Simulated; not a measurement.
Reactions of `ClCC1CO1`.

Computed with an electronic-structure code on PBE0-D4/def2-TZVP structures; ΔE is electronic, products minus reactants. CCSD(T)/CBS adds triple-zeta CCSD(T) − MP2 to the extrapolated MP2 energy (def2 sets, frozen cores). This one scheme is used for every species. One conformer a species, not always the lowest.

(1) Order these by ΔE at CCSD(T)/CBS, lowest first. (Best estimate.)
A. `ClCC1CO1` + propane → `CC(C)CCl` + `C1CO1`
B. `ClCC1CO1` + `BO` → `OBCCl` + `C1CO1`
C. `ClCC1CO1` + H–F → `FCC1CO1` + HCl

Largest T1 diagnostic: 0.014, for `BO`.

Results:

(1) B (-0.39 eV), A (+0.04 eV), C (+0.31 eV).

Wall-clock times of runs on species here: PBE0-D4/def2-TZVP vibrational analysis (9 runs), 1.2 s to 5 min each. They ran on 2 to 4 threads of various Arm Neoverse and Intel Xeon processors (where recorded). Some shared hosts; development build.
